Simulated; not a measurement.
The numbers below are computed, except where a source is named.
Ni4+, configuration [Ne] 3s2 3p4 3d6 4s2 (not the ground configuration).

Code: a radial shooting solver on a logarithmic mesh with Libxc functionals. Model: scalar-relativistic Kohn-Sham, PBEsol, spin-polarised, spherical densities, point nucleus; open shells are filled with parallel spins first.

Energy parts (hartree):
| part | energy |
|---|---|
| total | -1508.43426 |
| kinetic | 1529.55764 |
| electron-nucleus | -3549.61447 |
| Hartree | 570.88255 |
| exchange-correlation | -59.25998 |

Orbitals (lengths in bohr, moments of r in powers of bohr):
orbital  occ.  eigenvalue (hartree)   <1/r>
1s up       1             -305.0579   28.07
1s down     1             -305.0122   28.08
2s up       1             -39.48968   6.066
2s down     1             -39.33830   6.079
2p up       3             -34.48151   5.957
2p down     3             -34.34298   5.967
3s up       1              -7.25375   1.999
3s down     1              -6.89143   1.978
3p up       3              -5.76439   1.879
3p down     1              -5.40997   1.852
3d up       5              -3.35636   1.636
3d down     1              -3.02226   1.598
4s up       1              -1.98303  0.7417
4s down     1              -1.92172  0.7170
4p up       0              -1.60196  0.6653
4p down     0              -1.55527  0.6441
5s up       0              -0.86777  0.3688
5s down     0              -0.85180  0.3614

The highest occupied level is 4s down at -52.293 eV. Summed over all electrons, <r^2> = 16.11 bohr^2, which gives a Langevin (diamagnetic) susceptibility term of -12.8 x 10^-6 cm^3/mol. The density falls to 0.001 e/bohr^3 at r = 3.22 bohr.

The run behind this took 0.23 s of wall time on one thread (processor not recorded).
